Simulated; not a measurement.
Values are calculated unless marked as measured or tabulated.
Species: No2+. Configuration: [Rn] 5f14.

Code: a radial shooting solver on a logarithmic mesh with Libxc functionals. Model: Dirac Kohn-Sham, PBE, spin-unpolarised, spherical densities, point nucleus.

Energy parts (hartree):
part                       energy
total                 -36811.3357
kinetic                48535.6163
electron-nucleus      -98227.9492
Hartree                13464.8910
exchange-correlation    -583.8938

Orbitals (lengths in bohr, moments of r in powers of bohr; r(max) is where P^2 peaks):
| orbital | occ. | eigenvalue (hartree) | r(max) | <r> | <r^2> | <1/r> |
|---|---|---|---|---|---|---|
| 1s1/2 | 2 | -5512.923 | 0.006594 | 0.01157 | 0.0001916 | 151.4 |
| 2s1/2 | 2 | -1072.752 | 0.04101 | 0.04770 | 0.002774 | 39.23 |
| 2p1/2 | 2 | -1036.880 | 0.02829 | 0.03802 | 0.001864 | 38.99 |
| 2p3/2 | 4 | -798.0133 | 0.03864 | 0.04974 | 0.003020 | 25.71 |
| 3s1/2 | 2 | -279.5691 | 0.1167 | 0.1251 | 0.01808 | 14.02 |
| 3p1/2 | 2 | -263.4393 | 0.1073 | 0.1168 | 0.01608 | 13.87 |
| 3p3/2 | 4 | -206.9152 | 0.1276 | 0.1377 | 0.02210 | 10.34 |
| 3d3/2 | 4 | -182.8080 | 0.09730 | 0.1180 | 0.01636 | 10.24 |
| 3d5/2 | 6 | -172.1522 | 0.1025 | 0.1240 | 0.01792 | 9.621 |
| 4s1/2 | 2 | -75.58905 | 0.2587 | 0.2695 | 0.08222 | 5.998 |
| 4p1/2 | 2 | -68.14180 | 0.2539 | 0.2665 | 0.08105 | 5.870 |
| 4p3/2 | 4 | -52.66084 | 0.2920 | 0.3060 | 0.1064 | 4.662 |
| 4d3/2 | 4 | -41.28590 | 0.2784 | 0.2991 | 0.1031 | 4.491 |
| 4d5/2 | 6 | -38.57843 | 0.2888 | 0.3103 | 0.1107 | 4.271 |
| 4f5/2 | 6 | -23.58882 | 0.2401 | 0.2921 | 0.09902 | 4.038 |
| 4f7/2 | 8 | -22.82787 | 0.2445 | 0.2974 | 0.1025 | 3.956 |
| 5s1/2 | 2 | -17.86188 | 0.5241 | 0.5454 | 0.3329 | 2.728 |
| 5p1/2 | 2 | -14.76834 | 0.5342 | 0.5611 | 0.3539 | 2.609 |
| 5p3/2 | 4 | -10.69428 | 0.6095 | 0.6440 | 0.4658 | 2.142 |
| 5d3/2 | 4 | -6.26608 | 0.6423 | 0.7010 | 0.5584 | 1.923 |
| 5d5/2 | 6 | -5.67044 | 0.6656 | 0.7291 | 0.6042 | 1.832 |
| 5f5/2 | 6 | -0.80836 | 0.7779 | 1.031 | 1.309 | 1.305 |
| 5f7/2 | 8 | -0.72235 | 0.7952 | 1.072 | 1.429 | 1.259 |
| 6s1/2 | 2 | -2.89457 | 1.098 | 1.207 | 1.630 | 1.123 |
| 6p1/2 | 2 | -1.97603 | 1.189 | 1.345 | 2.040 | 0.9931 |
| 6p3/2 | 4 | -1.36473 | 1.417 | 1.634 | 3.017 | 0.7880 |

The highest occupied level is 5f7/2 at -19.656 eV. The density falls to 0.001 e/bohr^3 at r = 3.46 bohr.

Run time: the run behind this took 0.17 s (wall time) on one thread (processor not recorded).
